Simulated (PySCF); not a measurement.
Atom-mapped SMILES (the numbers label the heavy atoms): `[SiH3:1][C@H:2]1[CH:3]=[N:4][NH:5][CH2:6]1`. Hydrogens are named by the atom that carries them. Ha(C6) is cis to Si1 on the ring; Hb(C6) is trans to Si1 on the ring.

Calculated, not measured (PySCF 2.14.0 with density-fitted response routines): geometry: GFN2-xTB, GIAO PBE0/pcSseg-1 shieldings. Fast rotation and ring inversion assumed for equivalent nuclei, one computed conformer, non-relativistic, no solvent model.

References, each an isolated molecule treated in the same way: TMS for ¹³C (σ = 186.93 ppm), ¹H (σ = 31.72 ppm), ²⁹Si (σ = 349.16 ppm); ¹⁵N (σ = 267.73 ppm) vs NH3.

```
 atoms  nucleus  count  δ (ppm)
    C2      ¹³C      1        ?
   Si1     ²⁹Si      1    -74.1
    C6      ¹³C      1        ?
 H(N5)       ¹H      1        ?
    N5      ¹⁵N      1    147.2
 H(C3)       ¹H      1     6.25
 H(C2)       ¹H      1     2.54
H(Si1)       ¹H      3     3.82
    C3      ¹³C      1    139.2
    N4      ¹⁵N      1        ?
Hb(C6)       ¹H      1     3.76
Ha(C6)       ¹H      1     3.64
```

Estimate the values marked ?.

## Answers


- C6: 52.8 ppm, sp3 CH2 bonded to N; the inductive effect lowers its shielding
- C2: 31.4 ppm, sp3 CH bonded to Si
- H(N5): 4.77 ppm, hydrogen on a nitrogen bonded to O or N; exchangeable, gas-phase position
- N4: 387.6 ppm, imine nitrogen

OH/NH shifts are gas-phase values; hydrogen bonding in solution moves them, usually downfield. Shifts are as computed. Against solution values, carbons near 30 ppm lie about +3 ppm off and those near 130 ppm about +5 ppm. Of 1211 compounds with measured shifts, 218 miss one by over three times the rms of a fit or turn the order of signals round; such compounds aren't used in these exercises. Experimental scales use liquid or dissolved standards, which lie at an offset from isolated NH3 (liquid NH3: subtract about 20 ppm). Unscaled 15N shifts of sp2 nitrogen come out 20 to 40 ppm too high even then.

Timing: the PBE0/pcSseg-1 NMR shielding run behind this (14 atoms in its input) took 29 s on one thread of Arm Neoverse N1, with a peak memory of 0.71 GiB. The host was shared with other jobs, which can slow a run.
